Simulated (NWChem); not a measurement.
Species: C2H7FOSi; SMILES F[C@H]([SiH3])CO

```xyz
12

O     -0.1101     1.9748    -0.2101
C     -1.0223     0.9685     0.1350
C     -0.4784    -0.3321    -0.4273
F     -1.2638    -1.3696     0.0492
Si     1.3487    -0.6332     0.0684
H     -0.3675     2.7949     0.2206
H     -1.1232     0.8435     1.2314
H     -2.0365     1.1585    -0.2698
H     -0.5579    -0.3202    -1.5301
H      1.5176    -0.3346     1.5225
H      1.6503    -2.0764    -0.1707
H      2.2842     0.1973    -0.7418
```
Atoms are numbered in this order, from 1.

Results from NWChem. Geometry optimised at PBE0/def2-SVP; all other runs use it. Pople sets run with spherical d functions. Not confirmed as a minimum by frequencies. Vzz has the sign of the potential's second derivative.

```csv
quantity,level,value
Vzz O1 (a.u.),PBE0/cc-pVTZ,-1.863
anisotropy (bohr³) at 589 nm,B3LYP/def2-SVP,9.8
solvation free energy (kcal/mol) in tetrahydrofuran,"M05-2X/6-31G*, SMD",-4.5
"charge (e), Mulliken O1",Hartree-Fock/6-31G*,-0.77
dipole (D),PBE0/def2-SVP,2.25
```
